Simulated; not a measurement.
The dubnium ion Db5+, configuration [Rn] 5f14.

All-electron calculation, scalar-relativistic Kohn-Sham, LDA (Slater exchange, Perdew-Wang correlation), spin-polarised, spherical densities, finite nucleus; Fermi nuclear charge, rms radius 5.96 fm (estimated from 0.836 A^(1/3) + 0.57 fm). Program: a radial shooting solver on a logarithmic mesh with Libxc functionals.

Energy parts (eV):
part                       energy
total                 -1072807.04
kinetic                1349717.47
electron-nucleus      -2791650.84
Hartree                 384996.98
exchange-correlation    -15870.65

Orbitals (lengths in bohr, moments of r in powers of bohr):
orbital,occ.,eigenvalue (eV),<r^4>
1s,2,-161567.2,9.336e-08
2s,2,-31931.29,0.00001187
2p,6,-25052.02,0.00001276
3s,2,-8432.203,0.0004188
3p,6,-6576.629,0.0005661
3d,10,-5287.548,0.0004479
4s,2,-2350.203,0.007967
4p,6,-1747.701,0.01207
4d,10,-1256.748,0.01472
4f,14,-776.2469,0.01414
5s,2,-604.6566,0.1225
5p,6,-407.5870,0.2152
5d,10,-234.8584,0.3969
5f,14,-77.0773,1.578
6s,2,-137.4700,2.592
6p,6,-89.3446,6.276
6d,0,-49.9986,22.12
7s,0,-47.7854,53.26

The highest occupied level is 5f at -77.077 eV. For comparison, the ionisation energy in NIST's Atomic Spectra Database is 86 eV (theoretical). In exact Kohn-Sham theory the highest level is minus the ionisation energy, but local and semilocal functionals leave it too shallow, through self-interaction and a potential that decays too fast; potentials with the right tail come closer. The electron density at the nucleus is 2.126e+07 e/bohr^3 (large components only). The density falls to 0.001 e/bohr^3 at r = 2.90 bohr.

Beside tabulated values, note that scalar-relativistic runs lack spin-orbit coupling.

Time and hardware: the calculation behind this needed 0.37 s (wall time) on one thread (processor not recorded).
